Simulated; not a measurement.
Results of a calculation; reference values are marked as such.
Kinetic energies: the exact non-interacting value of the Kohn-Sham orbitals and orbital-free approximations, in hartree. Species: Er61+ [He] 2s2 2p3; Li2+ 1s1; Bh [Rn] 5f14 6d5 7s2; B2+ [He] 2s1; Ca+ [Ar] 4s1. Level of theory: non-relativistic Kohn-Sham, r2SCAN, spin-polarised, spherical densities, point nucleus; meta-GGA in the generalised Kohn-Sham scheme (a radial shooting solver on a logarithmic mesh with Libxc functionals). Every spin shell is full or empty, so the densities are truly spherical. Functionals are evaluated on that one density, not self-consistently.

| functional | Er61+ | Li2+ | Bh | B2+ | Ca+ |
|---|---|---|---|---|---|
| exact | 7222.75 | 4.50016 | 36733.7 | 23.3769 | 676.663 |
| Thomas-Fermi | 6652.4 | 4.1249 | 35197 | 21.072 | 629.85 |
| von Weizsacker | 4842.2 | 4.5002 | 11791 | 22.238 | 383.85 |
| TF + vW/9 | 7190.4 | 4.6249 | 36507 | 23.543 | 672.50 |
| APBEK | 7223.3 | 4.5952 | 36757 | 23.482 | 678.22 |
| revAPBEK | 7257.4 | 4.6354 | 36800 | 23.678 | 680.35 |
| Perdew 92 | 7191.5 | 4.6259 | 36509 | 23.548 | 672.59 |
| Thakkar | 7207.0 | 4.6110 | 36425 | 23.545 | 675.46 |
| LKT | 9813.8 | 7.3181 | 41982 | 36.575 | 866.25 |
| DePristo-Kress | 7189.6 | 4.6323 | 36665 | 23.378 | 676.97 |
| Ernzerhof | 7279.9 | 4.8014 | 36572 | 24.201 | 676.10 |

Timing: 5 timed runs behind this took 0.09 to 0.56 s of wall time each (median 0.14 s), on one thread (processor not recorded).
